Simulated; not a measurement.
Consider the ligand exchange at the Si–C bond: `[SiH3]CC=S` + `O[CH2][AlH][Cl]` → `[SiH3]O[CH2][AlH][Cl]` + `CC=S`.

Calculated with an electronic-structure code (gas phase, PBE0-D4/def2-TZVP geometries, no zero-point term in ΔE). CBS: MP2 limit from def2 TZ/QZ plus the TZ coupled-cluster correction, frozen cores. DFT in def2-TZVPP. B3LYP here is the variant with VWN-RPA as its local correlation; programs differ in this. One conformer a species, not always the lowest.

Task: Is it downhill or uphill in electronic energy at CCSD(T)/CBS, and by how much? (Estimate.)

Result: the program gave: Downhill: ΔE = -96.1 kJ/mol.

Task: What do these levels give: PBE-D4, r2SCAN-D4, B3LYP-D4, PBE, r2SCAN, SCS-MP2/def2-QZVPP? (Best estimate.)

Result: the program gave: PBE-D4 -84.0, r2SCAN-D4 -95.2, B3LYP-D4 -93.2, PBE -83.1, r2SCAN -94.9, SCS-MP2/def2-QZVPP -99.6 kJ/mol.

Largest T1 diagnostic among the species: 0.016.

From PBE to PBE0 (25 % exact exchange), in def2-TZVPP and without D4, ΔE moves by −4.1 kJ/mol. In def2-TZVPP, CCSD(T) changes the Hartree–Fock value by +6.0 kJ/mol (the triples alone add +0.8 kJ/mol) and MP2 changes it by +6.7 kJ/mol.

Wall times of runs on species here (7 to 11 atoms): PBE-D4/def2-TZVPP single point (4 runs), 1 to 4 s each; PBE0-D4/def2-TZVP vibrational analysis (3 runs), 28 s to 3.3 min each. They ran on 2 to 4 threads of various Arm Neoverse and Intel Xeon processors. The hosts were shared with other jobs. The program was a development build.
